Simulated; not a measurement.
Species: Mo III. Configuration: [Kr] 4d3.75 5d0.25 (fractional occupations, a model configuration). Calculated with a radial shooting solver on a logarithmic mesh with Libxc functionals: non-relativistic Kohn-Sham, PBE, spin-unpolarised, spherical densities, point nucleus; relativity is left out, which matters for an element this heavy.

X-ray form factor f0, the Fourier transform of the density (f0(0) = 40):

| sin(theta)/lambda (1/angstrom) | f0 (electrons) |
|---|---|
| 0.05 | 39.346 |
| 0.1 | 37.721 |
| 0.15 | 35.561 |
| 0.2 | 33.136 |
| 0.25 | 30.687 |
| 0.3 | 28.393 |
| 0.4 | 24.559 |
| 0.5 | 21.690 |
| 0.6 | 19.472 |
| 0.8 | 15.904 |
| 1 | 12.827 |
| 1.25 | 9.756 |
| 1.5 | 7.705 |
| 2 | 5.703 |

Timing: the calculation behind this needed 0.09 s (wall time) on one thread (processor not recorded).
